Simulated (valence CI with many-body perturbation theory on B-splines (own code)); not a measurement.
Forbidden lines of Rg¹⁰⁶⁺

Computed by configuration interaction combined with many-body perturbation theory (CI+MBPT): three valence electrons over a frozen Dirac-Fock core [He], radial functions for each j: 11 s, 11 p, 10 d, 8 f, 5 g, 2 h, with the one-electron correlation potential Σ1, the two-electron term Σ2, the three-electron term Σ3, Breit, model QED; selected CI, second order for the rest, scaled by the run's own slope (own B-spline code, finite nucleus).

No measured spectrum was set against this ion. As an estimate, large intervals hold to a few tenths of a per cent, small ones and those within an open d or f shell to about a per cent. The start configuration was taken from a lighter ion of the sequence.

Lines 51 to 100 of 120 in falling wavelength, among levels below 3494.9 Ry, chosen from the decays that carry over 1 % of a level's rate. Wavelengths and rates use the calculated energies. Electric multipoles are in the length gauge, E1 and E2 with the static RPA response of the core. Weak lines are less certain than strong ones. Lines between different terms over intervals too small for the method are left out, as are lines whose strength nearly cancels. The highest levels of a list are the least certain.

Levels are named by their leading jj configuration (3d3/2^4 stands for four electrons in 3d with j = 3/2), which in mixed levels can hold well under half, so a name can repeat and another be missing. Letters in brackets count levels of one name in rising energy.

| λ vac (Å) | Upper | Lower | Type | A (s⁻¹) | Branch % |
| --- | --- | --- | --- | --- | --- |
| 0.3694 | (2s 2p3/2 3p3/2) J=3/2 [a] | (2s 2p1/2 2p3/2) J=5/2 | E2 | 1.70e+13 | 1.3 |
| 0.3694 | (2s^2 3p3/2) J=3/2 | (2s^2 2p1/2) J=1/2 | E2 | 2.31e+13 | 10.5 |
| 0.3694 | (2s^2 3p3/2) J=3/2 | (2s^2 2p1/2) J=1/2 | M1 | 3.42e+12 | 1.6 |
| 0.3693 | (2s 2p3/2 3p3/2) J=7/2 | (2s 2p1/2 2p3/2) J=3/2 [a] | E2 | 1.42e+13 | 7.8 |
| 0.3691 | (2s 2p3/2 3p3/2) J=5/2 [a] | (2s 2p1/2 2p3/2) J=5/2 | E2 | 1.38e+13 | 1.1 |
| 0.3689 | (2s 2p3/2 3p3/2) J=1/2 [b] | (2s 2p1/2 2p3/2) J=3/2 [b] | E2 | 1.97e+13 | 1.7 |
| 0.3653 | (2s 2p1/2 3d3/2) J=3/2 [a] | (2s^2 2p1/2) J=1/2 | E2 | 5.35e+13 | 1.6 |
| 0.3652 | (2p1/2 2p3/2 3d3/2) J=5/2 [a] | (2s 2p1/2 2p3/2) J=1/2 | E2 | 5.05e+13 | 2.4 |
| 0.3650 | (2p1/2 2p3/2 3d3/2) J=7/2 | (2s 2p1/2 2p3/2) J=3/2 [b] | E2 | 1.07e+14 | 7.1 |
| 0.3649 | (2s 2p1/2 3d3/2) J=5/2 | (2s^2 2p1/2) J=1/2 | E2 | 1.54e+14 | 9.2 |
| 0.3647 | (2p1/2^2 3d3/2) J=3/2 | (2s 2p1/2^2) J=1/2 | E2 | 1.99e+14 | 10.8 |
| 0.3644 | (2s 2p3/2 3d3/2) J=7/2 | (2s^2 2p3/2) J=3/2 | E2 | 1.47e+14 | 1.5 |
| 0.3636 | (2p1/2 2p3/2 3d3/2) J=5/2 [a] | (2s 2p1/2 2p3/2) J=5/2 | E2 | 6.58e+13 | 3.2 |
| 0.3634 | (2p1/2 2p3/2 3d3/2) J=7/2 | (2s 2p1/2 2p3/2) J=5/2 | E2 | 7.93e+13 | 5.2 |
| 0.3632 | (2p1/2 2p3/2 3d3/2) J=5/2 [a] | (2s 2p1/2 2p3/2) J=3/2 [a] | E2 | 7.37e+13 | 3.6 |
| 0.3631 | (2p1/2 2p3/2 3d3/2) J=3/2 [b] | (2s 2p1/2 2p3/2) J=5/2 | E2 | 1.68e+14 | 1.3 |
| 0.3631 | (2p1/2 2p3/2 3d3/2) J=3/2 [a] | (2s 2p1/2 2p3/2) J=3/2 [a] | E2 | 1.47e+14 | 3.1 |
| 0.3631 | (2p1/2 2p3/2 3d3/2) J=7/2 | (2s 2p1/2 2p3/2) J=3/2 [a] | E2 | 1.59e+13 | 1.0 |
| 0.3629 | (2p1/2 2p3/2 3d3/2) J=1/2 [a] | (2s 2p1/2 2p3/2) J=3/2 [a] | E2 | 1.80e+14 | 4.6 |
| 0.3629 | (2p1/2 2p3/2 3d3/2) J=1/2 [b] | (2s 2p1/2 2p3/2) J=5/2 | E2 | 1.93e+14 | 1.5 |
| 0.3624 | (2s 2p3/2 3d3/2) J=1/2 [b] | (2s^2 2p3/2) J=3/2 | E2 | 1.45e+14 | 1.2 |
| 0.3615 | (2s 2p3/2 3d5/2) J=9/2 | (2s 2p1/2 2p3/2) J=5/2 | M2 | 1.90e+12 | 15.6 |
| 0.3615 | (2s 2p3/2 3d5/2) J=9/2 | (2s 2p1/2 2p3/2) J=5/2 | E3 | 2.77e+11 | 2.3 |
| 0.3612 | (2s 2p3/2 3d5/2) J=9/2 | (2s 2p1/2 2p3/2) J=3/2 [a] | E3 | 5.92e+11 | 4.8 |
| 0.3593 | (2s 2p1/2 5p3/2) J=5/2 | (2s 2p1/2 2p3/2) J=5/2 | E2 | 2.14e+12 | 1.0 |
| 0.3591 | (2p1/2^2 5f5/2) J=5/2 | (2p1/2^2 2p3/2) J=3/2 | E2 | 1.30e+13 | 1.3 |
| 0.3590 | (2s^2 5p3/2) J=3/2 | (2s^2 2p3/2) J=3/2 | E2 | 3.66e+12 | 1.6 |
| 0.3585 | (2s 2p1/2 5f7/2) J=5/2 | (2s 2p1/2 2p3/2) J=1/2 | E2 | 1.96e+13 | 1.5 |
| 0.3584 | (2s 2p1/2 5f7/2) J=7/2 [b] | (2s 2p1/2 2p3/2) J=3/2 [b] | E2 | 2.46e+13 | 2.9 |
| 0.3584 | (2p1/2^2 5f7/2) J=7/2 | (2p1/2^2 2p3/2) J=3/2 | E2 | 5.42e+13 | 5.4 |
| 0.3581 | (2p1/2 2p3/2 3d5/2) J=3/2 [a] | (2s 2p1/2 2p3/2) J=1/2 | E2 | 8.11e+13 | 1.2 |
| 0.3580 | (2p1/2 2p3/2 3d5/2) J=5/2 [a] | (2s 2p1/2 2p3/2) J=3/2 [b] | E2 | 9.44e+13 | 1.3 |
| 0.3577 | (2s 2p1/2 3d5/2) J=5/2 [b] | (2s^2 2p1/2) J=1/2 | E2 | 2.07e+14 | 2.4 |
| 0.3576 | (2p1/2^2 3d5/2) J=5/2 | (2s 2p1/2^2) J=1/2 | E2 | 1.98e+14 | 2.3 |
| 0.3576 | (2s 2p1/2 3d5/2) J=3/2 | (2s^2 2p1/2) J=1/2 | E2 | 2.46e+14 | 2.9 |
| 0.3575 | (2p1/2 2p3/2 3d5/2) J=3/2 [b] | (2s 2p1/2 2p3/2) J=3/2 [b] | E2 | 1.07e+14 | 1.1 |
| 0.3574 | (2p1/2 2p3/2 3d5/2) J=1/2 | (2s 2p1/2 2p3/2) J=3/2 [b] | E2 | 1.74e+14 | 1.7 |
| 0.3574 | (2s 2p3/2 3d5/2) J=5/2 [a] | (2s^2 2p3/2) J=3/2 | E2 | 1.25e+14 | 1.6 |
| 0.3571 | (2s 2p3/2 3d5/2) J=3/2 [a] | (2s^2 2p3/2) J=3/2 | E2 | 2.40e+14 | 3.2 |
| 0.3569 | (2s 2p1/2 5f7/2) J=9/2 | (2s 2p1/2 2p3/2) J=5/2 | E2 | 1.63e+14 | 29.9 |
| 0.3569 | (2s 2p1/2 5f7/2) J=7/2 [a] | (2s 2p1/2 2p3/2) J=3/2 [a] | E2 | 8.32e+13 | 9.8 |
| 0.3569 | (2s 2p1/2 5f7/2) J=7/2 [b] | (2s 2p1/2 2p3/2) J=5/2 | E2 | 3.60e+13 | 4.2 |
| 0.3568 | (2s 2p3/2 3d5/2) J=1/2 | (2s^2 2p3/2) J=3/2 | E2 | 2.47e+14 | 2.6 |
| 0.3565 | (2s^2 5f7/2) J=7/2 | (2s^2 2p3/2) J=3/2 | E2 | 1.16e+14 | 15.6 |
| 0.3565 | (2p1/2 2p3/2 3d5/2) J=9/2 | (2s 2p1/2 2p3/2) J=5/2 | E2 | 9.78e+13 | 6.5 |
| 0.3565 | (2s 2p1/2 5f7/2) J=7/2 [b] | (2s 2p1/2 2p3/2) J=3/2 [a] | E2 | 5.22e+13 | 6.1 |
| 0.3565 | (2s 2p1/2 5f7/2) J=5/2 | (2s 2p1/2 2p3/2) J=3/2 [a] | E2 | 1.63e+13 | 1.3 |
| 0.3563 | (2p1/2 2p3/2 3d5/2) J=7/2 [a] | (2s 2p1/2 2p3/2) J=3/2 [a] | E2 | 1.03e+14 | 6.5 |
| 0.3558 | (2s 2p3/2 3d5/2) J=7/2 [b] | (2s^2 2p3/2) J=3/2 | E2 | 9.54e+13 | 2.4 |
| 0.2988 | (2s 2p1/2 4p3/2) J=5/2 | (2s 2p1/2^2) J=1/2 | E2 | 9.51e+12 | 1.1 |

The run behind this took 86 s on one thread of Arm Neoverse V2. The host was shared with other jobs, which can slow a run.
